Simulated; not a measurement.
Mulliken charges of `S/C=[CH]\[GeH3]` from ωB97M-V/def2-TZVPP (PBE0-D4/def2-TZVP geometry).

```
atom   x (Å)   y (Å)   z (Å)  charge (e)
  S1  -1.805   1.013  -0.291      -0.071
  C2  -0.072   1.226  -0.396      -0.081
  C3   0.812   0.272  -0.106      -0.288
 Ge4   0.378  -1.524   0.481       0.058
  H5  -2.138   2.255  -0.670       0.108
  H6   0.248   2.211  -0.721       0.113
  H7   1.862   0.528  -0.212       0.115
  H8  -0.633  -2.173  -0.480       0.022
  H9  -0.238  -1.503   1.891       0.017
 H10   1.669  -2.357   0.507       0.007
```

By hand: the dipole of these point charges (1 e Å = 4.8032 D).

Σ q r = (-0.073, 0.126, -0.042) e Å, of length 0.152 e Å = 0.73 D.

How does the dipole of the full density compare? (Estimate.)

The calculation gave: (0.080, 0.312, -0.101) e Å, 1.62 D; the point charges give 0.45 times that, at 43° from its direction.

Point charges leave out the atoms' own dipoles, such as those of lone pairs, and Mulliken's split depends on the basis, so the two needn't agree.

Wall times of runs on this molecule (10 atoms): PBE0-D4/def2-TZVPP single point, 2.5 s; B97M-V/def2-TZVPP single point, 6 s; PBE0-D4/def2-TZVP relaxation, 29 s; PBE0-D4/def2-TZVP vibrational analysis, 1.8 min. They ran on 4 threads of Intel Xeon at 2.8 GHz. The hosts were shared with other jobs. The program was a development build.
